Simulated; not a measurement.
A nudged elastic band was laid between two geometries of AlH₄OSSi (8 atoms, charge 1, multiplicity 1).

Method: RKS PBE-D4/def2-SVP.

| Property | Result |
| --- | --- |
| movable images | 5 |
| climbing image | yes |
| spring | 5.0 eV/Å² |
| optimiser | quadratic models (default) |
| start path | through a guess of the saddle point |
| force threshold | 0.05 eV/Å |
| iteration limit | 60 |
| end points | relaxed |

Image 0:

```xyz
8
Properties=species:S:1:pos:R:3
Si -0.611 0.431 1.780
O -0.339 0.061 0.266
Al -0.200 -0.371 -1.498
S 1.816 -0.537 -2.258
H -0.743 1.866 2.155
H -0.713 -0.667 2.780
H -1.614 -0.550 -2.161
H 2.404 -0.232 -1.065
```

Image 6:

```xyz
8
Properties=species:S:1:pos:R:3
Si -0.778 0.471 1.948
O -0.419 0.108 0.452
Al 0.024 -0.309 -1.261
S 2.175 -0.332 -1.446
H -0.964 1.902 2.314
H -0.925 -0.632 2.937
H -1.235 -0.547 -2.173
H 2.122 -0.660 -2.771
```

(1) Which bonds break or form, and what moves?

(2) Give the energies along the band, and the barrier.

(3) What is the geometry of the highest image?

(4) What are the harmonic wavenumbers there?

## Answers

(1) No bond is made or broken. The dihedral O2–Al3–S4–H8 goes from 0 to 180°.

(2) The forces met the threshold. The highest image is number 3 of 0 to 6, 0.136 eV above the first end and 0.224 eV above the last; the last end lies 0.089 eV below the first. A vibrational analysis at the climbing image gives one clearly imaginary mode, 244i cm⁻¹: a first-order saddle point. Limits of this set-up: the dipole of an ion depends on the origin.

| image | path coordinate (Å) | energy (eV) | dihedral O2–Al3–S4–H8 (°) |
| --- | --- | --- | --- |
| 0 | 0.00 | 0.000 | 0 |
| 1 | 0.56 | 0.010 | 15 |
| 2 | 1.12 | 0.081 | 49 |
| 3 | 1.68 | 0.136 | 84 |
| 4 | 2.29 | 0.067 | 122 |
| 5 | 2.90 | -0.055 | 160 |
| 6 | 3.51 | -0.089 | 180 |

(3) 
```xyz
8
Properties=species:S:1:pos:R:3
Si -0.677 0.518 1.832
O -0.419 0.066 0.336
Al -0.122 -0.298 -1.422
S 1.910 0.143 -2.064
H -1.130 1.911 2.096
H -0.446 -0.466 2.925
H -1.458 -0.799 -2.084
H 2.341 -1.076 -1.619
```

(4) 244i, 73, 106, 127, 222, 388, 436, 520, 602, 627, 664, 669, 927, 1138, 1985, 2223, 2290, 2588 cm⁻¹.

Time of the run: 3.6 min on 1 thread of Intel(R) Xeon(R) Platinum 8488C (Sapphire Rapids), with other jobs on the host, peak memory 0.14 GiB.
